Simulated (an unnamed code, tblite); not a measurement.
Cost and result up the ladder for C₁₂H₈F₆IP (relaxed from a model of dibenziodolium hexafluorophosphate, whose bonding it doesn't keep) (28 atoms). Charge 0, multiplicity 1. Geometry: PBE-D4/def2-SVP.

```xyz
28

F    -2.044   -1.740    2.832
P    -1.166   -0.397    2.757
F    -2.535    0.437    2.582
F    -1.667   -0.778    0.376
F    -0.893   -0.157    4.297
F    -0.384    0.880    2.148
F     0.110   -1.297    2.375
C     3.183   -1.730    0.355
C     3.065   -0.354    0.600
C     1.952    0.344    0.116
C     0.936   -0.307   -0.617
C     1.087   -1.689   -0.867
C     2.197   -2.399   -0.384
I    -0.327   -2.746   -2.047
C    -1.520    0.247   -0.525
C    -2.645    1.005   -0.835
C    -2.500    2.065   -1.743
C    -1.243    2.343   -2.301
C    -0.129    1.565   -1.954
C    -0.242    0.486   -1.054
H     4.048   -2.293    0.737
H     3.835    0.177    1.178
H     1.835    1.417    0.329
H     2.294   -3.474   -0.592
H    -3.604    0.763   -0.357
H    -3.375    2.677   -2.007
H    -1.127    3.176   -3.011
H     0.859    1.780   -2.389
```

The unnamed code on 2 threads of AMD EPYC 7R13 on a shared host and a share (18 GiB) of an NVIDIA H100 80GB HBM3; xTB runs through tblite. Times are rough, summed over both states, and most runs start from the orbitals of an earlier one. PBE0-D4/def2-TZVP serves as the yardstick here, not as an exact answer. The other state is a doublet.

In the def2 sets I takes a core potential; there is no spin–orbit coupling. The xTB rows come from tblite. LC-ωPBE has ω = 0.4 bohr⁻¹. Single mean-field runs in def2-TZVP are fitted with def2-universal-jkfit. In the singlet geometry the species has come apart into loosely held pieces. In the doublet geometry the species has come apart into loosely held pieces.

Raw xTB energies of ions are shifted by several eV.

| level | functions | vertical IE (eV) | difference from PBE0-D4/def2-TZVP (eV) |
| --- | --- | --- | --- |
| PBE-D4/def2-TZVP (with forces) | 693 | 8.10 | -0.30 |
| GFN1-xTB | 106 | 13.82 | 5.42 |
| GFN2-xTB | 98 | 13.27 | 4.87 |
| LC-ωPBE/def2-TZVP | 693 | 8.82 | 0.43 |
| PBE0-D4/def2-TZVP (with forces) | 693 | 8.40 | 0.00 |

Question: Estimate how long each takes.

Answer: PBE-D4/def2-TZVP (with forces) 20 s; PBE0-D4/def2-TZVP (with forces) 24 s; LC-ωPBE/def2-TZVP 25 s. On shared hardware such times vary by a factor of up to 3.
